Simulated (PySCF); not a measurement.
Order these species by their calculated properties.

Each SMILES stands for a single optimised conformer of the isolated species, non-relativistic unless stated. Electronic properties by PySCF.

Dipoles, sizes and rotational constants follow the conformer. The torsions of the flexible species, by atom-mapped SMILES:
- `[CH3:1][O:2][CH2:3][CH2:4][C:5]([CH3:6])([F:7])[F:8]`: C1–O2–C3–C4 -179°, O2–C3–C4–C5 -78°, C3–C4–C5–C6 66°
- `[CH3:1][O:2][C:3](=[O:4])[O:5][SiH2:6][O:7][SiH3:8]`: C1–O2–C3–O4 0°, O2–C3–O5–Si6 180°, C3–O5–Si6–O7 180°, O5–Si6–O7–Si8 180°

The conformers of `O=CO[C@H]([SiH3])[SiH](O)O`, `O=CO[Si](O)(O)C[SiH3]` and `O[Si@@H]1OC[C@H](O[SiH3])O1` aren't listed.

Problem. Rank by lowest triplet excitation (Tamm–Dancoff), lowest first (TDA CAM-B3LYP/def2-SVPD at GFN2-xTB geometries).
A. `COCCC(C)(F)F`
B. `[SiH3]C1=C([SiH3])SC=C1`
C. `O=CO[C@H]([SiH3])[SiH](O)O`
D. `O=CO[Si](O)(O)C[SiH3]`
E. `COC(=O)O[SiH2]O[SiH3]`

Solution. B (3.59 eV), D (5.34 eV), C (5.47 eV), E (6.64 eV), A (7.10 eV).

Problem. Give the two extremes of that set in kJ/mol.

Solution. `[SiH3]c1ccsc1[SiH3]`: 346 kJ/mol; `COCCC(C)(F)F`: 685 kJ/mol.

Problem. Rank by lowest singlet excitation, highest first (TDDFT CAM-B3LYP/def2-SVPD at GFN2-xTB geometries).
A. `O=CO[Si](O)(O)C[SiH3]`
B. `COC(=O)O[SiH2]O[SiH3]`
C. `[SiH3]c1ccsc1[SiH3]`
D. `O=CO[C@H]([SiH3])[SiH](O)O`
E. `COCCC(C)(F)F`

Solution. E (7.29 eV), B (7.06 eV), D (5.99 eV), A (5.88 eV), C (5.36 eV).

Problem. By how much do the two ends of that ranking differ?

Solution. By 1.93 eV, between `COCCC(C)(F)F` and `[SiH3]c1ccsc1[SiH3]`.

Problem. Rank by HOMO–LUMO gap, lowest first (CAM-B3LYP/def2-SVPD at GFN2-xTB geometries).
A. `[SiH2](O[SiH3])OC(=O)OC`
B. `[SiH3]c1c(ccs1)[SiH3]`
C. `O[Si](C[SiH3])(OC=O)O`
D. `COCCC(C)(F)F`

Solution. B (8.24 eV), D (10.46 eV), C (10.67 eV), A (10.87 eV).

Problem. Give the two extremes of that set in kcal/mol.

Solution. `[SiH3]c1ccsc1[SiH3]`: 190 kcal/mol; `COC(=O)O[SiH2]O[SiH3]`: 251 kcal/mol.

Problem. Rank by static isotropic polarisability, lowest first (CAM-B3LYP/def2-SVPD at GFN2-xTB geometries).
A. `O=CO[Si](O)(O)C[SiH3]`
B. `[SiH3]c1ccsc1[SiH3]`
C. `COCCC(C)(F)F`
D. `O=CO[C@H]([SiH3])[SiH](O)O`
E. `O[Si@@H]1OC[C@H](O[SiH3])O1`

Solution. C (68.2 au), E (80.4 au), A (85.4 au), D (88.0 au), B (115.9 au).

Problem. Rank by HOMO energy, highest first (CAM-B3LYP/def2-SVPD at GFN2-xTB geometries).
A. `COCCC(C)(F)F`
B. `O[Si@@H]1OC[C@H](O[SiH3])O1`
C. `O=CO[Si](O)(O)C[SiH3]`
D. `O=CO[C@H]([SiH3])[SiH](O)O`

Solution. A (-9.25 eV), D (-9.44 eV), B (-9.60 eV), C (-10.07 eV).

Problem. By how much do the two ends of that ranking differ?

Solution. By 0.82 eV, between `COCCC(C)(F)F` and `O=CO[Si](O)(O)C[SiH3]`.

Time and hardware: 6 timed runs behind this (TDDFT CAM-B3LYP/def2-SVPD; inputs of 15 to 18 atoms) took 1.7 to 2.2 min of wall time each (median 2.2 min), on one thread of Arm Neoverse N1 or Intel Xeon at 2.5 GHz (where recorded). Some hosts were shared, so the times are rough.
